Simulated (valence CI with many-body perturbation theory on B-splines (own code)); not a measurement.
# E1 transitions of Mc32+

Calculated by valence CI with perturbative core correlation (CI+MBPT): five valence electrons over a frozen Dirac-Fock core [Xe] 4f14 5d10, a basis of 7 s, 7 p, 7 d, 7 f, 4 g, 2 h functions for each j, with the one-electron correlation potential Σ1 (screened to all orders), the two-electron term Σ2, the three-electron term Σ3, Breit, model QED; selected single and double excitations, second order for the rest (own B-spline code, finite nucleus).

No measured spectrum was set against this ion. As an estimate, large intervals hold to a few tenths of a per cent, small ones and those within an open d or f shell to about a per cent. Core correlation moves these levels by up to 19000 cm⁻¹, and in measured spectra 5 to 20 % of such shifts remained as error; rates that hang on mixing are uncertain with them. Among the levels kept, up to 370 cm⁻¹ of a level comes from second order outside the variational space, and about a tenth of that is noise between levels of different J, which matters for small intervals. The start configuration was taken from a lighter ion of the sequence.

Lines 51 to 100 of 143 in falling wavelength, among levels below 180680 cm⁻¹, chosen from the strongest by gf and those to the six lowest levels. Wavelengths and rates use the calculated energies. Electric multipoles are in the length gauge, E1 and E2 with the static RPA response of the core. Weak lines are less certain than strong ones. Lines between different terms over intervals too small for the method are left out, as are lines whose strength nearly cancels. Where a level lies close to another of its J and parity, the split of strength between their lines is uncertain. The highest levels of a list are the least certain.

Levels are named by their leading jj configuration (3d3/2^4 stands for four electrons in 3d with j = 3/2), which in mixed levels can hold well under half, so a name can repeat and another be missing. Letters in brackets count levels of one name in rising energy.

| λ vac (nm) | Upper | Lower | A (s⁻¹) | log gf | Branch % |
| --- | --- | --- | --- | --- | --- |
| 315.1 | (5f5/2^4 6s) J=5/2 | (5f5/2^4 5f7/2) J=3/2 [a] | 7.24e+01 | -6.19 | 0.1 |
| 289.4 | (5f5/2^4 5f7/2) J=11/2 [b] | (5f5/2^4 6s) J=9/2 | 3.65e+01 | -6.26 | 18.9 |
| 284.3 | (5f5/2^4 6s) J=5/2 | (5f5/2^4 5f7/2) J=5/2 [a] | 2.69e+01 | -6.71 | 0.0 |
| 277.4 | (5f5/2^3 5f7/2 6s) J=11/2 [a] | (5f5/2^4 5f7/2) J=9/2 [b] | 3.73e+02 | -5.29 | 3.3 |
| 272.0 | (5f5/2^3 5f7/2 6s) J=9/2 [a] | (5f5/2^4 5f7/2) J=9/2 [b] | 9.40e+01 | -5.98 | 0.5 |
| 270.5 | (5f5/2^4 5f7/2) J=9/2 [b] | (5f5/2^4 6s) J=7/2 | 2.34e+02 | -5.59 | 40.8 |
| 259.1 | (5f5/2^3 5f7/2 6s) J=5/2 [a] | (5f5/2^4 5f7/2) J=3/2 [b] | 4.27e+01 | -6.59 | 0.1 |
| 247.2 | (5f5/2^3 5f7/2 6s) J=7/2 [a] | (5f5/2^4 5f7/2) J=5/2 [b] | 1.08e+02 | -6.10 | 0.3 |
| 246.6 | (5f5/2^4 6s) J=5/2 | (5f5/2^4 5f7/2) J=7/2 [a] | 2.44e+02 | -5.87 | 0.4 |
| 236.0 | (5f5/2^3 5f7/2 6s) J=13/2 | (5f5/2^4 5f7/2) J=11/2 [b] | 2.21e+02 | -5.59 | 1.9 |
| 235.4 | (5f5/2^3 5f7/2^2) J=5/2 [a] | (5f5/2^4 6s) J=5/2 | 4.01e+02 | -5.70 | 1.6 |
| 230.8 | (5f5/2^4 5f7/2) J=5/2 [b] | (5f5/2^4 6s) J=7/2 | 1.17e+01 | -7.25 | 0.6 |
| 224.6 | (5f5/2^3 5f7/2 6s) J=3/2 | (5f5/2^4 5f7/2) J=5/2 [b] | 2.47e+02 | -6.13 | 0.2 |
| 215.9 | (5f5/2^3 5f7/2 6s) J=9/2 [b] | (5f5/2^4 5f7/2) J=11/2 [b] | 7.44e+02 | -5.28 | 2.4 |
| 210.1 | (5f5/2^3 5f7/2 6s) J=5/2 [a] | (5f5/2^4 5f7/2) J=5/2 [b] | 1.51e+02 | -6.22 | 0.3 |
| 209.6 | (5f5/2^3 5f7/2 6s) J=5/2 [b] | (5f5/2^4 5f7/2) J=3/2 [b] | 7.63e+03 | -4.52 | 12.8 |
| 209.2 | (5f5/2^3 5f7/2^2) J=5/2 [a] | (5f5/2^4 6s) J=3/2 | 1.18e+03 | -5.33 | 4.6 |
| 200.8 | (5f5/2^3 5f7/2 6s) J=11/2 [a] | (5f5/2^4 5f7/2) J=13/2 | 2.93e+02 | -5.67 | 2.6 |
| 195.3 | (5f5/2^3 5f7/2 6s) J=11/2 [b] | (5f5/2^4 5f7/2) J=11/2 [b] | 1.81e+02 | -5.90 | 0.5 |
| 188.2 | (5f5/2^3 5f7/2 6s) J=11/2 [a] | (5f5/2^4 5f7/2) J=11/2 [a] | 2.30e+02 | -5.83 | 2.1 |
| 187.5 | (5f5/2^3 5f7/2^2) J=3/2 [a] | (5f5/2^4 6s) J=3/2 | 1.25e+03 | -5.58 | 7.4 |
| 185.7 | (5f5/2^3 5f7/2 6s) J=9/2 [a] | (5f5/2^4 5f7/2) J=11/2 [a] | 5.86e+03 | -4.52 | 28.8 |
| 184.0 | (5f5/2^3 5f7/2 6s) J=7/2 [b] | (5f5/2^4 5f7/2) J=5/2 [b] | 1.82e+03 | -5.13 | 2.5 |
| 178.3 | (5f5/2^3 5f7/2^2) J=1/2 | (5f5/2^4 6s) J=3/2 | 1.30e+03 | -5.91 | 7.6 |
| 176.3 | (5f5/2^3 5f7/2 6s) J=5/2 [b] | (5f5/2^4 5f7/2) J=5/2 [b] | 2.57e+04 | -4.14 | 43.4 |
| 175.8 | (5f5/2^3 5f7/2^2) J=9/2 [a] | (5f5/2^4 6s) J=9/2 | 3.94e+02 | -5.74 | 1.8 |
| 174.6 | (5f5/2^3 5f7/2 6s) J=7/2 [a] | (5f5/2^4 5f7/2) J=7/2 [b] | 4.20e+02 | -5.81 | 1.2 |
| 171.7 | (5f5/2^4 5f7/2) J=7/2 [c] | (5f5/2^4 6s) J=5/2 | 1.57e+03 | -5.26 | 30.2 |
| 171.5 | (5f5/2^3 5f7/2 6s) J=9/2 [b] | (5f5/2^4 5f7/2) J=9/2 [b] | 1.34e+03 | -5.23 | 4.3 |
| 168.8 | (5f5/2^3 5f7/2 6s) J=11/2 [a] | (5f5/2^4 5f7/2) J=9/2 [a] | 1.41e+03 | -5.14 | 12.6 |
| 166.8 | (5f5/2^3 5f7/2 6s) J=9/2 [a] | (5f5/2^4 5f7/2) J=9/2 [a] | 7.74e+02 | -5.49 | 3.8 |
| 166.0 | (5f5/2^3 5f7/2^2) J=5/2 [b] | (5f5/2^4 6s) J=5/2 | 3.09e+03 | -5.12 | 14.1 |
| 161.5 | (5f5/2^3 5f7/2^2) J=7/2 [b] | (5f5/2^4 6s) J=5/2 | 1.40e+02 | -6.36 | 1.4 |
| 158.3 | (5f5/2^3 5f7/2 6s) J=11/2 [b] | (5f5/2^4 5f7/2) J=9/2 [b] | 3.27e+02 | -5.83 | 0.8 |
| 155.2 | (5f5/2^3 5f7/2 6s) J=5/2 [a] | (5f5/2^4 5f7/2) J=7/2 [b] | 7.94e+01 | -6.76 | 0.2 |
| 152.5 | (5f5/2^3 5f7/2^2) J=5/2 [b] | (5f5/2^4 6s) J=3/2 | 4.70e+03 | -5.01 | 21.4 |
| 149.8 | (5f5/2^3 5f7/2^2) J=7/2 [a] | (5f5/2^4 6s) J=9/2 | 6.69e+02 | -5.74 | 3.8 |
| 146.9 | (5f5/2^3 5f7/2 6s) J=13/2 | (5f5/2^4 5f7/2) J=13/2 | 2.00e+03 | -5.04 | 17.2 |
| 145.6 | (5f5/2^4 6s) J=1/2 | (5f5/2^4 5f7/2) J=1/2 | 4.44e+02 | -6.55 | 62.8 |
| 145.5 | (5f5/2^3 5f7/2 6s) J=9/2 [b] | (5f5/2^4 5f7/2) J=7/2 [b] | 2.18e+03 | -5.16 | 7.1 |
| 142.8 | (5f5/2^3 5f7/2 6s) J=7/2 [a] | (5f5/2^4 5f7/2) J=9/2 [a] | 1.20e+04 | -4.53 | 35.0 |
| 140.6 | (5f5/2^3 5f7/2 6s) J=7/2 [b] | (5f5/2^4 5f7/2) J=7/2 [b] | 8.84e+03 | -4.68 | 11.9 |
| 140.3 | (5f5/2^3 5f7/2^2) J=9/2 [a] | (5f5/2^4 6s) J=7/2 | 6.41e+02 | -5.72 | 2.9 |
| 140.0 | (5f5/2^3 5f7/2 6s) J=13/2 | (5f5/2^4 5f7/2) J=11/2 [a] | 7.06e+03 | -4.54 | 60.7 |
| 136.0 | (5f5/2^3 5f7/2 6s) J=5/2 [b] | (5f5/2^4 5f7/2) J=7/2 [b] | 1.55e+02 | -6.59 | 0.3 |
| 135.6 | (5f5/2^4 6s) J=7/2 | (5f5/2^5) J=5/2 | 1.71e+03 | -5.42 | 99.9 |
| 135.2 | (5f5/2^3 5f7/2^2) J=5/2 [a] | (5f5/2^4 6s) J=7/2 | 1.25e+02 | -6.69 | 0.5 |
| 134.7 | (5f5/2^3 5f7/2 6s) J=15/2 | (5f5/2^4 5f7/2) J=13/2 | 4.23e+03 | -4.73 | 30.8 |
| 134.5 | (5f5/2^3 5f7/2 6s) J=1/2 | (5f5/2^4 5f7/2) J=1/2 | 4.29e+03 | -5.63 | 46.1 |
| 132.7 | (5f5/2^4 5f7/2) J=7/2 [c] | (5f5/2^4 6s) J=9/2 | 7.51e+02 | -5.80 | 14.5 |

A run of the calculation behind this needed 28 min of wall time on one thread of Arm Neoverse V1. The host was shared with other jobs.
